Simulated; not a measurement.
The numbers below are computed, except where a source is named.
Te2+, configuration [Kr] 4d10 5s2 5p2. Code: a radial shooting solver on a logarithmic mesh with Libxc functionals. Model: Dirac Kohn-Sham, PBEsol, spin-unpolarised, spherical densities, point nucleus; open shells are shared between the two j in proportion to 2j + 1.

Normalised radial functions P(r) = r R(r) (large component), r in bohr:

r	4p1/2	4d3/2	5p1/2
0.003473	0.0159	0.0001	0.0053
0.004632	0.0243	0.0003	0.0081
0.006129	0.0370	0.0005	0.0124
0.008175	0.0570	0.0011	0.0191
0.01082	0.0865	0.0023	0.0290
0.01443	0.1309	0.0050	0.0438
0.01924	0.1934	0.0105	0.0647
0.02546	0.2723	0.0214	0.0911
0.03395	0.3653	0.0430	0.1221
0.04493	0.4464	0.0816	0.1491
0.05992	0.4775	0.1496	0.1590
0.07992	0.3936	0.2551	0.1300
0.1057	0.1525	0.3909	0.0481
0.141	-0.2385	0.5329	-0.0833
0.1866	-0.6071	0.6019	-0.2041
0.2489	-0.7028	0.4987	-0.2265
0.332	-0.3042	0.1492	-0.0769
0.4392	0.4446	-0.3719	0.1801
0.5858	1.1231	-0.8826	0.3621
0.7751	1.2707	-1.1123	0.2706
1.034	0.9124	-0.9899	-0.0958
1.368	0.4429	-0.6622	-0.5077
1.824	0.1357	-0.3260	-0.7460
2.433	0.0245	-0.1137	-0.6917
3.22	0.0024	-0.0267	-0.4415
4.294	0.0001	-0.0034	-0.1840
5.682	0.0000	-0.0002	-0.0485
7.578	0.0000	0.0000	-0.0064

4p1/2: eigenvalue -140.35 eV, 2 radial nodes at r = 0.119, 0.375 bohr, <r> = 0.801 bohr, 90 % of the charge inside 1.17 bohr. 4d3/2: eigenvalue -61.793 eV, 1 radial node at r = 0.362 bohr, <r> = 0.962 bohr, 90 % of the charge inside 1.47 bohr. 5p1/2: eigenvalue -23.103 eV, 3 radial nodes at r = 0.118, 0.363, 0.970 bohr, <r> = 2.28 bohr, 90 % of the charge inside 3.33 bohr.

Timing: the calculation behind this took 0.13 s of wall time on one thread (processor not recorded).
